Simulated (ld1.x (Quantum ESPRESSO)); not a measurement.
Po: one change to a TM potential, before and after

* Element: polonium
* Generator: ld1.x (Quantum ESPRESSO) 7.5
* Type: norm-conserving Troullier–Martins (Kleinman–Bylander form)
* Functional: LDA (PZ)
* Relativity: scalar-relativistic
* Frozen core: [Xe] 4f14 5d10
* Valence charge: 6
* Reference configuration: 6s1 6p5
* Partial waves: 6p (bound): rc 2.05 bohr; 6s (bound): rc 1.50 bohr
* Local potential: the s channel
* Core correction: a·sin(br)/r model core inside 1.00 bohr

All-electron outer shells of the reference configuration (LDA (PZ), scalar-relativistic, ld1.x):

```csv
shell,level (eV),outermost node (bohr),outermost maximum (bohr)
5p,-107.95,0.47,0.83
5d,-34.90,0.50,0.99
6s,-18.19,0.95,1.77
6p,-6.44,1.10,2.27
```

Change: reference 6s2 6p2.

Cutoffs: the cutoffs (Ry, on a coarse ladder) from which the occupation-weighted sum of valence levels, in a spherical-Bessel basis at the reference potential, stays within 10 and 1 mRy of its value at 400 Ry; they do not see the model core or the augmentation charge, which bear on the density cutoff. Errors are all-electron minus pseudo energies relative to the spin-unpolarised reference configuration.

Problem. What does the change do?

Solution. The potential gets harder (45 Ry and 110 Ry → 60 Ry and 140 Ry); a bound ghost appears in d, which as a rule spoils a file; the range in which the s phases agree narrows (upper end 1.2 → 0.0); the range in which the p phases agree narrows (upper end 4.9 → 3.7).

| quantity | base | changed |
| --- | --- | --- |
| cutoff, loose | 45 Ry | 60 Ry |
| cutoff, tight | 110 Ry | 140 Ry |
| loose cutoff by channel (10 mRy a level) | p 10 Ry, s 40 Ry | p 12 Ry, s 45 Ry |
| bound ghosts | none | d |
| largest error over its own tests, meV | -274 | -171 |
| s: phases at 2.25 bohr within 0.05 rad from the reference energy up to (Ry; the scan ends near 5) | 1.2 | 0.0 |
| p: phases at 2.25 bohr within 0.05 rad from the reference energy up to (Ry; the scan ends near 5) | 4.9 | 3.7 |

 A true bound ghost makes a file unfit for plane-wave use even where its test errors are small: the radial tests pick states by their node count and pass the ghost by.

The phases are scanned on a grid, which can step over a narrow ghost, so a range of agreement may be shorter than given.

Of two timed runs behind this, the shorter took 1.6 s of wall time and the longer 2.1 s, on one thread (processor not recorded).
